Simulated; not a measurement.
Q: Charge is removed step by step from the 6d down level of neutral oganesson, starting from [Rn] 5f14 6d(up 5, down 5) 7s2 7p6. All-electron calculation, scalar-relativistic Kohn-Sham, r2SCAN, spin-polarised, spherical densities, finite nucleus; meta-GGA in the generalised Kohn-Sham scheme; Fermi nuclear charge, rms radius 6.14 fm (estimated from 0.836 A^(1/3) + 0.57 fm). Program: a radial shooting solver on a logarithmic mesh with Libxc functionals. At the starting occupation the eigenvalue is -37.030 eV. Estimate the energy to remove one whole electron from this level, the eigenvalue at the end, and how far E(n) bends from a straight line.

A: Delta-SCF 42.769 eV; final eigenvalue -48.772 eV; the deviation from the straight line is -1.468 eV at 0.5 electron removed, the largest on the grid computed. Slater's transition state (half an electron removed) gives 42.747 eV. Integrating minus the eigenvalue over the occupation (Janak's theorem) gives 42.798 eV. In this scalar-relativistic scheme the density is built from large components alone, so the theorem holds only approximately. The mean slope of the eigenvalue, de/dn, is 11.7 eV per electron.

Cost: 11 timed runs behind this took 0.29 to 0.32 s of wall time each (median 0.32 s), on one thread (processor not recorded).
